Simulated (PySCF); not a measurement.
**Dipole moment and polarisability of Cu(CNMe)H**

Cu(CNMe)H, C2H4CuN (singlet state).
Geometry (PBE0-D3(BJ)/def2-SVP, Å), atoms numbered from 1 in this order:
```xyz
8
C2H4CuN angstrom
Cu    -0.0082    0.0120   -2.7740
C     -0.0047    0.0052   -0.9160
N      0.0013   -0.0024    0.2503
C      0.0045   -0.0069    1.6559
H      0.2892    0.9859    2.0333
H      0.7243   -0.7509    2.0268
H     -0.9973   -0.2595    2.0322
H     -0.0091    0.0165   -4.3084
```

Level: wB97X-D/def2-SVPD (PySCF), static field, nuclei fixed, core orbitals frozen in the response. The polarisability tensor in these axes (au):

```
x   50.22  0.00  0.12
y    0.00 50.23 -0.18
z    0.12 -0.18 89.58
```

Q: Give the principal values, the mean and the anisotropy Δα = √{½[(α1 − α2)² + (α2 − α3)² + (α1 − α3)²]}.

A: Principal values 50.22, 50.22 and 89.58 au; mean 63.34 au = 9.39 Å³ = 10.44 × 10⁻⁴⁰ C²·m²/J; Δα = 39.36 au (62 % of the mean).

Q: What is the dipole moment, and where does it point?

A: (0.02, -0.03, 8.68) D, 8.68 D in size, pointing from the negative to the positive side. Measured along this direction, the outermost atoms are H8 at the negative end and H7, H6 and H5 at the positive end.

Q: Find the Langevin capture rate constant for H3+ (3.023 u) meeting this molecule (104.964 u), k = 2.342 × 10⁻⁹ cm³/s × √(α in Å³ / reduced mass in u).

A: The reduced mass is 2.94 u, so k = 4.19 × 10⁻⁹ cm³/s. The formula leaves out the permanent dipole, which adds to the capture rate.

Q: Estimate the molar refractivity from the static electronic polarisability.

A: Lorentz–Lorenz: R = (4π/3)N_A α = 2.5225 cm³/(mol·Å³) × 9.39 Å³ = 23.7 cm³/mol, in the limit of long wavelengths.

Q: What are the principal values of the traceless quadrupole moment, Θ = ½Σq(3rr − r²1), about the centre of nuclear charge?

A: -0.82, 0.41, 0.41 D·Å. The values depend on the origin, since the dipole doesn't vanish. The electronic extent ⟨r²⟩ about the same centre is 708 bohr², a root-mean-square distance of 1.95 Å for the 52 electrons.

Q: Rayleigh depolarisation ratio (linearly polarised light, static tensor)?

A: ρ = 3Δα²/(45ᾱ² + 4Δα²) = 4646.8/(180552 + 6195.7) = 0.0249.

Isolated species at its PBE0-D3(BJ)/def2-SVP geometry, gas phase.

Timing: the TDDFT wB97X-D/def2-SVPD run behind this (8 atoms in its input) took 14 s of wall time on one thread (processor not recorded).
